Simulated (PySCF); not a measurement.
# ²⁹Si chemical shifts

All values are calculated (PySCF 2.14.0 with density-fitted response routines): coordinates at the GFN2-xTB level, σ from GIAO-PBE0/pcSseg-1. Relativity neglected, rapidly exchanging positions averaged, no solvent, single conformer.

Shieldings were converted by a linear fit to measured shifts: ²⁹Si (scatter 8.9 ppm rms, 25.8 ppm with the 6 outliers that the fit left out vs TMS, solution or neat liquid). A few per cent of atoms miss by over 2 rms, more outside the fitted compound classes.

Give the ²⁹Si shifts of `C#CC1=CS[SiH2][C@@H](F)CC1`, `[SiH3][C@@H]1CC(=S)O[SiH2]1`, `COC1=CS[SiH2][SiH2]1`, `COC[SiH]([SiH3])[SiH3]`, `C[C@H]1O[SiH2]CNC1=O`, `S=C1C[SiH2]C[SiH2]O1`.

Results:


```json
{"compound": "C#CC1=CS[SiH2][C@@H](F)CC1", "environment": "silicon bonded to C, S, 2 H, in a 7-membered ring", "δ (ppm)": "-39.4"}
{"compound": "[SiH3:1][C@@H:2]1[CH2:3][C:4](=[S:5])[O:6][SiH2:7]1", "environment": "Si7: silicon bonded to C, O, 2 H, in a 5-membered ring", "δ (ppm)": "2.1"}
{"compound": "[SiH3:1][C@@H:2]1[CH2:3][C:4](=[S:5])[O:6][SiH2:7]1", "environment": "Si1: silicon bonded to C, 3 H", "δ (ppm)": "-63.3"}
{"compound": "[CH3:1][O:2][C:3]1=[CH:4][S:5][SiH2:6][SiH2:7]1", "environment": "Si6: silicon bonded to S, Si, 2 H, in a 5-membered ring", "δ (ppm)": "-58.0"}
{"compound": "[CH3:1][O:2][C:3]1=[CH:4][S:5][SiH2:6][SiH2:7]1", "environment": "Si7: silicon bonded to C, Si, 2 H, in a 5-membered ring", "δ (ppm)": "-64.8"}
{"compound": "[CH3:1][O:2][CH2:3][SiH:4]([SiH3:5])[SiH3:6]", "environment": "Si4: silicon bonded to C, 2 Si, H", "δ (ppm)": "-68.5"}
{"compound": "[CH3:1][O:2][CH2:3][SiH:4]([SiH3:5])[SiH3:6]", "environment": "Si5/6: silicon bonded to Si, 3 H (×2)", "δ (ppm)": "-102.5"}
{"compound": "C[C@H]1O[SiH2]CNC1=O", "environment": "silicon bonded to C, O, 2 H, in a 6-membered ring", "δ (ppm)": "-33.5"}
{"compound": "[S:1]=[C:2]1[CH2:3][SiH2:4][CH2:5][SiH2:6][O:7]1", "environment": "Si6: silicon bonded to C, O, 2 H, in a 6-membered ring", "δ (ppm)": "-21.8"}
{"compound": "[S:1]=[C:2]1[CH2:3][SiH2:4][CH2:5][SiH2:6][O:7]1", "environment": "Si4: silicon bonded to 2 C, 2 H, in a 6-membered ring", "δ (ppm)": "-38.2"}
```

Time and hardware: 6 timed runs behind this (PBE0/pcSseg-1 NMR shielding; inputs of 15 to 19 atoms) took 26 s to 2 min of wall time each (median 56 s), on one thread of various Arm Neoverse processors. The hosts were shared, so the times are rough.
